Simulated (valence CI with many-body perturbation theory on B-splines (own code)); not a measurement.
# Which ion has this spectrum?

A relativistic CI+MBPT calculation for an atom or ion with 13 electrons gives these levels (Ry):

| J | Parity | E | g |
| --- | --- | --- | --- |
| 1/2 | odd | 0.00 | 0.64 |
| 1/2 | even | 16.50 | 2.04 |
| 3/2 | odd | 62.04 | 1.31 |
| 3/2 | even | 75.63 | 1.60 |
| 5/2 | even | 77.35 | 1.32 |
| 3/2 | even | 79.02 | 0.97 |
| 1/2 | even | 80.14 | 1.29 |
| 3/2 | even | 83.76 | 0.83 |
| 3/2 | odd | 94.62 | 0.73 |
| 3/2 | odd | 96.00 | 1.04 |
| 5/2 | even | 96.10 | 1.18 |
| 5/2 | odd | 96.61 | 1.00 |
| 1/2 | odd | 99.15 | 0.41 |
| 3/2 | odd | 100.09 | 1.26 |

The energies are calculated, and their last digits are not significant.

(1) Which is it?
A. Fr74+
B. Rn73+
C. Ac76+
D. Ra75+

## Answers

(1) D. Ra75+, ground level (3s^2 3p1/2) J=1/2.

Cost: the run behind this took 92 s of wall time on one thread of Arm Neoverse V1. The host was shared with other jobs.
